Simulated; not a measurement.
`[SiH3][O][SnH2][Cl]` + `C[O][Hf]([NH2])([OH])[OH]` → `C[O][Hf]([NH2])([OH])[O][SiH3]` + `[OH][SnH2][Cl]`  (ligand exchange at the Si–O bond)

Program: an electronic-structure code. Geometries: PBE0-D4/def2-TZVP. ΔE: electronic, gas phase. CCSD(T)/CBS is the MP2 limit (def2-TZVPP, def2-QZVPP) plus CCSD(T) − MP2 in def2-TZVPP, frozen cores. Functionals use def2-TZVPP. HSE06 is defined as in plane-wave codes. def2 core potentials past Kr. For Hf, Sn outer-core shells are correlated without core-valence functions, which leaves a few kJ/mol of doubt a bond. One conformer a species, not always the lowest.

`[SiH3][O][SnH2][Cl]`:

```xyz
9

Si   -0.137   -0.969   -1.310
O    -0.724    0.179   -0.302
Sn   -0.100    1.129    1.275
Cl    1.784   -0.023    1.998
H    -0.011   -2.281   -0.620
H    -1.088   -1.104   -2.443
H     1.201   -0.587   -1.840
H    -1.309    0.976    2.453
H     0.383    2.680    0.790
```

`C[O][Hf]([NH2])([OH])[OH]`:

```xyz
13

C     2.175   -0.953   -0.461
O     1.026   -0.182   -0.412
Hf   -0.707    0.558   -0.010
N    -1.720   -0.662    1.281
O    -0.466    2.253    0.895
O    -1.741    0.636   -1.647
H     2.389   -1.265   -1.490
H     3.039   -0.387   -0.093
H     2.074   -1.856    0.154
H    -1.710   -0.590    2.288
H    -2.339   -1.415    1.017
H    -0.141    3.131    1.058
H    -1.879    0.733   -2.583
```

`C[O][Hf]([NH2])([OH])[O][SiH3]`:

Cartesian coordinates in Å:
```
C 0.746 1.865 -2.212
O 0.314 0.786 -1.456
Hf -0.375 -0.647 -0.386
N 0.897 -2.233 -0.569
O -2.126 -1.281 -0.889
O -0.407 -0.022 1.477
Si -0.309 0.342 3.055
H 1.611 1.585 -2.824
H -0.047 2.214 -2.883
H 1.039 2.699 -1.565
H 0.614 -3.202 -0.587
H 1.901 -2.188 -0.661
H -3.027 -1.307 -1.193
H 1.112 0.510 3.469
H -0.914 -0.736 3.884
H -1.031 1.613 3.341
```

`[OH][SnH2][Cl]`:

```xyz
6

O    -0.577   -1.107   -0.910
Sn   -0.120    0.257    0.410
Cl    2.206    0.375    0.476
H    -0.167   -0.966   -1.767
H    -0.656    1.791   -0.096
H    -0.685   -0.349    1.886
```

(1) Is it downhill or uphill in electronic energy at CCSD(T)/CBS, and by how much? (Estimate.)

(2) What do these levels give: revPBE-D4, HSE06, CAM-B3LYP, MP2/def2-TZVPP, SCS-MP2/def2-QZVPP, HF/CBS(def2)? (Best estimate.)

Largest T1 diagnostic among the species: 0.015.

## Answers

(1) The calculation gave: Downhill: ΔE = -14.5 kJ/mol.

(2) The calculation gave: revPBE-D4 -17.7, HSE06 -18.1, CAM-B3LYP -16.9, MP2/def2-TZVPP -17.5, SCS-MP2/def2-QZVPP -15.9, HF/CBS(def2) -16.8 kJ/mol.

Leaving LDA and LC-ωPBE aside and taking each functional with its dispersion term where it has one, the values, not all of them listed here, spread over 4.6 kJ/mol, from B97M-V to BHLYP-D4. LDA lies +3.7 kJ/mol from PBE without D4. The D4 term adds +3.3 kJ/mol with B3LYP and +1.6 kJ/mol with PBE0; it sums over pairs of atoms, weighted by their polarisabilities, and B3LYP, whose exchange is more repulsive, gets the larger term. From BLYP to BHLYP (50 % exact exchange), in def2-TZVPP and without D4, ΔE moves by +3.4 kJ/mol.

B3LYP here is the variant with VWN-RPA as its local correlation; programs differ in this.

Wall-clock times of runs on species here (6 to 16 atoms): PBE0-D4/def2-TZVPP single point (4 runs), 1.9 to 2.9 s each on 2 to 4 threads, plus one NVIDIA H100 GPU for 2 of the runs; BHLYP-D4/def2-TZVPP single point (4 runs), 1.9 to 2.3 s each on 2 to 4 threads, plus one NVIDIA H100 GPU for 2 of the runs; LC-wPBE/def2-TZVPP single point (3 runs), 1.6 to 3 s each on 2 to 4 threads, plus one NVIDIA H100 GPU for 2 of the runs; B97M-V/def2-TZVPP single point (4 runs), 3.5 to 5.5 s each on 2 to 4 threads, plus one NVIDIA H100 GPU for 2 of the runs; CCSD(T)/def2-TZVPP single point (4 runs), 6.5 to 61 s each on 2 to 4 threads, plus one NVIDIA H100 GPU for 2 of the runs; PBE0-D4/def2-TZVP vibrational analysis (4 runs), 67 s to 2.5 min each on 2 to 4 threads, plus one NVIDIA H100 GPU for 2 of the runs. They ran on AMD EPYC 7R13 or Intel Xeon Platinum 8581C (where recorded). Some hosts and some GPUs were shared, and the program was a development build.
